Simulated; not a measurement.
Ligand exchange: C2H3F3 + B(CH3)2(NH2) → C2H4F3N + BH(CH3)2

Gas-phase species: C2H3F3 (1,1,1-trifluoroethane) `CC(F)(F)F`, singlet; B(CH3)2(NH2), singlet; C2H4F3N (2,2,2-trifluoroethylamine) `NCC(F)(F)F`, singlet; BH(CH3)2, singlet. The partners trade H for NH2: C–H and B–NH2 bonds give way to C–NH2 and B–H.

Shapes, held fixed at every level: PBE0-D4/def2-TZVP. Flexible molecules stand in one conformer, not always the lowest. Programs: an electronic-structure code. The zero-point and thermal change to 298 K, harmonic and unscaled (PBE0-D4/def2-TZVP), is -5.9 kJ/mol.

**Question.** Estimate ΔH(298 K) of this reaction.

**Answer.** The highest level, CCSD(T)/CBS estimate, gives ΔH(298 K) = +213.6 kJ/mol; the levels span +204.8 to +218.9. The column of differences is taken from that level and isn't an error. No measured value is set beside it here. The CBS estimate extrapolates MP2 from def2-TZVPP and def2-QZVPP and adds CCSD(T) − MP2 in the triple-zeta set, cores frozen.

| level | kind | ΔH(298 K) (kJ/mol) | less CCSD(T)/CBS estimate |
| --- | --- | --- | --- |
| HF/def2-SVP | Hartree–Fock | +204.8 | -8.8 |
| B3LYP-D4/def2-TZVPP | global hybrid | +213.7 | +0.1 |
| BHLYP-D4/def2-TZVPP | global hybrid | +212.7 | -0.9 |
| MP2/def2-TZVPP | perturbation theory | +218.9 | +5.3 |
| CCSD(T)/def2-TZVPP | coupled cluster or CI | +213.4 | -0.2 |
| CCSD/def2-TZVPP | coupled cluster or CI | +211.9 | -1.7 |
| CCSD(T)/CBS estimate | coupled cluster or CI | +213.6 | 0.0 |

Run times: 24 timed runs behind this (inputs of 8 to 12 atoms) took 1.5 s to 3.2 min of wall time each (median 9 s), on 2 to 4 threads of Intel Xeon Platinum 8488C (where recorded). Among them: BHLYP-D4/def2-TZVPP single point (4 runs), 1.5 to 3.6 s each; PBE0-D4/def2-TZVP vibrational analysis (4 runs), 60 s to 3.2 min each. This isn't a like-for-like benchmark. Some hosts were shared, so the times are rough. The program was a development build.
